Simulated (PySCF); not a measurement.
**Dipole moment and polarisability of `C1C[C@H]2CC[C@@H]1O2`**

Compound: C6H10O.
Numbering: `[CH2:1]1[CH2:2][C@H:3]2[CH2:4][CH2:5][C@@H:6]1[O:7]2` (hydrogens: H8, H9 on C1; H10, H11 on C2; H12 on C3; H13, H14 on C4; H15, H16 on C5; H17 on C6)

Structure used (GFN2-xTB), in Å, numbered top down from 1:
```xyz
17
C6H10O angstrom
C     -1.2981    0.0258    0.7295
C     -1.0677    0.9028   -0.5147
C      0.0625    0.1216   -1.2134
C      1.3747    0.3644   -0.4421
C      1.1436   -0.5116    0.8028
C     -0.2544   -1.0843    0.4972
O     -0.2433   -1.2260   -0.9104
H     -1.1291    0.5572    1.6634
H     -2.3033   -0.3930    0.7407
H     -0.7716    1.9207   -0.2710
H     -1.9536    0.9365   -1.1473
H      0.1259    0.2639   -2.2903
H      2.2270    0.0143   -1.0228
H      1.5208    1.4156   -0.2034
H      1.1598    0.0543    1.7316
H      1.8779   -1.3132    0.8673
H     -0.4782   -2.0370    0.9727
```

Level: B3LYP/def2-SVPD (PySCF), static field, nuclei fixed, core orbitals frozen in the response. The polarisability tensor in these axes (au):

```
x   71.12 -1.13 -0.68
y   -1.13 65.71 -3.55
z   -0.68 -3.55 67.83
```

**Question.** Give the principal values, the mean and the anisotropy Δα = √{½[(α1 − α2)² + (α2 − α3)² + (α1 − α3)²]}.

**Answer.** Principal values 62.86, 70.46 and 71.35 au; mean 68.22 au = 10.11 Å³ = 11.25 × 10⁻⁴⁰ C²·m²/J; Δα = 8.08 au (12 % of the mean).

**Question.** What is the dipole moment, and where does it point?

**Answer.** (0.26, 1.31, 0.97) D, 1.65 D in size, pointing from the negative to the positive side. Measured along this direction, the outermost atoms are O7 at the negative end and H15, H10, H8 and H14 at the positive end.

**Question.** Find the Langevin capture rate constant for H3O+ (19.018 u) meeting this molecule (98.073 u), k = 2.342 × 10⁻⁹ cm³/s × √(α in Å³ / reduced mass in u).

**Answer.** The reduced mass is 15.93 u, so k = 1.87 × 10⁻⁹ cm³/s. The formula leaves out the permanent dipole, which adds to the capture rate.

**Question.** What are the principal values of the traceless quadrupole moment, Θ = ½Σq(3rr − r²1), about the centre of nuclear charge?

**Answer.** -4.48, 0.62, 3.86 D·Å. The values depend on the origin, since the dipole doesn't vanish. The electronic extent ⟨r²⟩ about the same centre is 597 bohr², a root-mean-square distance of 1.76 Å for the 54 electrons.

**Question.** What would n − 1 = 2πNα be for an ideal gas of these molecules at 273.15 K and 1 atm, electronic part alone?

**Answer.** N = p/kT = 2.6868 × 10¹⁹ cm⁻³, so n − 1 = 2π × N × 10.11 × 10⁻²⁴ cm³ = 1707 × 10⁻⁶ at long wavelengths.

**Question.** What molar refraction does this α imply?

**Answer.** Lorentz–Lorenz: R = (4π/3)N_A α = 2.5225 cm³/(mol·Å³) × 10.11 Å³ = 25.5 cm³/mol, in the limit of long wavelengths.

**Question.** Directions of the eigenvectors, and the extent of the frame along each?

**Answer.** Largest value along (0.98, -0.21, 0.03), where the nuclei span 4.29 Å; middle along (-0.15, -0.57, 0.81), 4.04 Å; least along (0.16, 0.79, 0.59), 2.79 Å. The response follows the extents in order.

Isolated species at its GFN2-xTB geometry, gas phase.

Run time: the TDDFT B3LYP/def2-SVPD run behind this (17 atoms in its input) took 34 s of wall time on one thread (processor not recorded).
